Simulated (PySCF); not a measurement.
Isomers of C5H9F3Ge. Computed with TDDFT B3LYP/def2-SVPD, vertical, gas phase, core orbitals frozen in the response in PySCF. Geometries: PBE0-D3(BJ)/def2-SVP; one conformer of each isolated species. Triplets are in the Tamm–Dancoff approximation. Relativistic effects are left out although some hold elements past zinc.

A. `CC1(C(F)(F)F)[CH2][GeH2][CH2]1`
B. `C=C([CH2][GeH3])CC(F)(F)F`
C. `FC(F)(F)[C@@H]1C[CH2][GeH2][CH2]1`

Lowest singlet levels (six at most, fewer where fewer were computed) with oscillator strengths:

1. 7.22 eV (f 0.003); 7.53 eV (f 0.081); 7.81 eV (f 0.038); 7.87 eV (f 0.013); 7.99 eV (f 0.097); 8.10 eV (f 0.055); T1 6.88 eV
2. 6.96 eV (f 0.014); 7.12 eV (f 0.072); 7.24 eV (f 0.000); 7.45 eV (f 0.036); 7.47 eV (f 0.063); 7.74 eV (f 0.258); T1 6.20 eV
3. 6.18 eV (f 0.064); 6.36 eV (f 0.315); 6.80 eV (f 0.019); 7.22 eV (f 0.027); 7.26 eV (f 0.020); 7.37 eV (f 0.002); T1 4.08 eV

Question: Which spectrum belongs to which structure?

Answer: 1 = C, 2 = A, 3 = B.
- A: S1 at 6.96 eV, HOMO-1→LUMO (96%); Löwdin shares by element: HOMO carbon 54% or more, germanium 25% (atoms not listed hold the other 21%); LUMO germanium 38%, hydrogen 22% or more, carbon 10% or more (atoms not listed hold the other 30%); HOMO -7.94 and LUMO -0.11 eV; point group Cs, 1 of its 6 listed states under f = 0.0005.
- B: S1 at 6.18 eV, HOMO→LUMO+1 (65%), HOMO→LUMO (31%); Löwdin shares by element: HOMO carbon 72% or more, germanium 8% (atoms not listed hold the other 20%); LUMO carbon 56% or more, germanium 8%, hydrogen 6% or more (atoms not listed hold the other 30%); HOMO -7.13 and LUMO -0.64 eV.
- C: S1 at 7.22 eV, HOMO→LUMO (98%); Löwdin shares by element: HOMO carbon 55% or more, germanium 23% (atoms not listed hold the other 22%); LUMO germanium 32%, hydrogen 15% or more, carbon 7% or more (atoms not listed hold the other 45%); HOMO -8.13 and LUMO 0.02 eV.

Time and hardware: 3 timed runs behind this (TDDFT B3LYP/def2-SVPD; inputs of 18 atoms) took 3.4 to 11 min of wall time each, on one thread of Arm Neoverse V1. The hosts were shared with other jobs.
